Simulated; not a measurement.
The same ligand exchange along the group F, Cl, Br.

Isolated molecules relaxed with PBE0-D4/def2-TZVP; ΔE leaves out vibrations. CCSD(T)/CBS is the MP2 limit (def2-TZVPP, def2-QZVPP) plus CCSD(T) − MP2 in def2-TZVPP, frozen cores. This one scheme is used for every species. DFT in def2-TZVPP. For Br outer-core shells are correlated without core-valence functions, which leaves a few kJ/mol of doubt a bond. Scalar relativity is left out up to krypton. One conformer a species, not always the lowest.

```tsv
reaction	CCSD(T)/CBS(def2) (kJ/mol)
`N[Si]F` + CH₃OH → `CO[Si]N` + H–F	?
`N[Si]Cl` + CH₃OH → `CO[Si]N` + HCl	2
`N[Si]Br` + CH₃OH → `CO[Si]N` + HBr	3
```

(1) Fill in the missing values. (Best estimate.)

Largest T1 diagnostic: 0.014, for `N[Si]F`.

Results:

(1) Computed: `N[Si]F` + CH₃OH → `CO[Si]N` + H–F: +35.1 kJ/mol.

Wall times of runs on species here: CCSD(T)/def2-QZVPP single point (6 runs), 0.75 s to 6.5 min each. They ran on 2 threads of AMD EPYC 7R13 (where recorded). Some shared hosts; development build.
